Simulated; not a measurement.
Reactions of CH7ClSiSn (`[SiH3][SnH2][CH2]Cl`).

Isolated molecules relaxed with PBE0-D4/def2-TZVP; ΔE leaves out vibrations. CCSD(T)/CBS is the MP2 limit (def2-TZVPP, def2-QZVPP) plus CCSD(T) − MP2 in def2-TZVPP, frozen cores. This one scheme is used for every species. Functionals use def2-TZVPP. def2 core potentials past Kr. For Sn outer-core shells are correlated without core-valence functions, which leaves a few kJ/mol of doubt a bond. One conformer a species, not always the lowest. Close contacts that the SMILES don't draw, and that count in the energies: Cl···B 2.10 Å in `[BH2][SnH2][CH2]Cl`.

```
                                                                   reaction  HF/CBS(def2) (kcal/mol)  ωB97M-V (kcal/mol)
                         `[SiH3][SnH2][CH2]Cl` → `Cl[CH2][SnH3]` + `[SiH2]`                     57.2                62.0
      `[SiH3][SnH2][CH2]Cl` + `COB(N)O` → `COB(N)O[SiH3]` + `Cl[CH2][SnH3]`                    -20.8               -14.2
                     `[SiH3][SnH2][CH2]Cl` + H₂ → `[CH3][SnH2][SiH3]` + HCl                    -27.0               -22.5
       `[SiH3][SnH2][CH2]Cl` + `N[SiH3]` → `[SiH3][NH][SnH2][SiH3]` + `CCl`                     -9.3                -6.8
                   `[SiH3][SnH2][CH2]Cl` + H₂S → `[SiH3][SnH2][SH]` + `CCl`                    -24.4               -20.2
                      `[SiH3][SnH2][CH2]Cl` + H–F → `FCCl` + `[SiH3][SnH3]`                      6.9                11.7
                        `[SiH3][SnH2][CH2]Cl` + H₂ → `[SiH3][SnH3]` + `CCl`                    -18.6               -11.3
                  `[SiH3][SnH2][CH2]Cl` + BH₃ → `[BH2][SnH2][CH2]Cl` + SiH₄                     16.3                 5.0
                  `[SiH3][SnH2][CH2]Cl` + BH₃ → `[BH2][SnH2][SiH3]` + `CCl`                     -5.9                -4.9
`[SiH3][SnH2][CH2]Cl` + `[SiH3][SiH3]` → `[SiH3][SiH2]CCl` + `[SiH3][SnH3]`                     -4.0                -3.5
```

Give the CCSD(T)/CBS values in the same order. (Best estimate.)

Computed: 64.5, -13.1, -22.4, -7.2, -19.9, 16.6, -9.2, 5.5, -4.7, -1.8 kcal/mol.

Largest T1 diagnostic: 0.014, for `[SiH2]`.

Wall-clock times of runs on species here (2 to 14 atoms): PBE0-D4/def2-TZVPP single point (22 runs), 0.05 to 6 s each on 2 to 4 threads, plus one NVIDIA H100 GPU for one of the runs; wB97M-V/def2-TZVPP single point (22 runs), 0.15 to 85 s each on 2 to 4 threads, plus one NVIDIA H100 GPU for one of the runs; PBE0-D4/def2-TZVP vibrational analysis (18 runs), 0.15 s to 5.4 min each on 2 to 4 threads; MP2/def2-QZVPP single point (12 runs), 8.5 to 40 s each on 2 to 4 threads, plus one NVIDIA H100 GPU for one of the runs. They ran on various AMD EPYC and Arm Neoverse processors (where recorded). Some hosts and some GPUs were shared, so the times are rough. The program was a development build.
